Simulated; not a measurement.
Relaxation path of Si(Ph)(OMe)3 (reference geometry (rough xTB geometry)). Method: B3LYP (VWN5)/def2-SVP, restricted.

```xyz
27

C     -1.0360     1.4400     2.4554
O     -1.3745     1.3998     1.1000
Si    -0.9409     0.2424     0.0427
O     -1.5201    -1.2459     0.4069
C     -2.8724    -1.5698     0.6097
O     -1.6061     0.9115    -1.2823
C     -1.5388     0.3984    -2.5804
C      0.9232    -0.0253    -0.0866
C      1.5562    -1.2515     0.0972
C      2.9308    -1.3691    -0.0140
C      3.7029    -0.2594    -0.3128
C      3.0914     0.9689    -0.5002
C      1.7176     1.0796    -0.3871
H      0.0439     1.5505     2.5813
H     -1.5423     2.2976     2.8978
H     -1.3496     0.5273     2.9687
H     -3.2936    -0.9840     1.4299
H     -2.9270    -2.6314     0.8532
H     -3.4584    -1.3700    -0.2902
H     -1.9148    -0.6273    -2.6205
H     -2.1504     1.0351    -3.2202
H     -0.5081     0.4007    -2.9439
H      0.9566    -2.1182     0.3298
H      3.4039    -2.3298     0.1327
H      4.7764    -0.3498    -0.4000
H      3.6870     1.8401    -0.7342
H      1.2431     2.0396    -0.5329
```
Charge 0, spin multiplicity 1.

Energy above the end point at the optimiser's evaluations (trial steps that it rejected included):

```
evaluation | kcal/mol
        1 | ############################## 4.43
        2 | ##### 0.71
        3 |  0.07
        4 |  0.03
        5 |  0.01
        6 |  0.00
        7 |  0.00
        8 |  0.00
        9 |  0.00
       10 |  0.00
       11 |  0.00
```

Distances along the way (Å):

```tsv
evaluation	O2–Si3	Si3–O6	Si3–O4
1	1.63	1.63	1.64
3	1.66	1.66	1.66
5	1.66	1.66	1.66
7	1.66	1.66	1.66
9	1.66	1.66	1.66
11	1.66	1.66	1.66
```

Outcome: the intended bonds are there, in a shape that is tetrahedral; very flat minimum (lowest mode 4i cm⁻¹; its symmetry is not resolved) (Cs). Another start of this set ends 1.09 kcal/mol lower at this level (tetrahedral; that end against this one: another conformation, C–C–Si–O torsions 20/37/82/97/144/161° against 0/57/58/122/123/180°; C1).
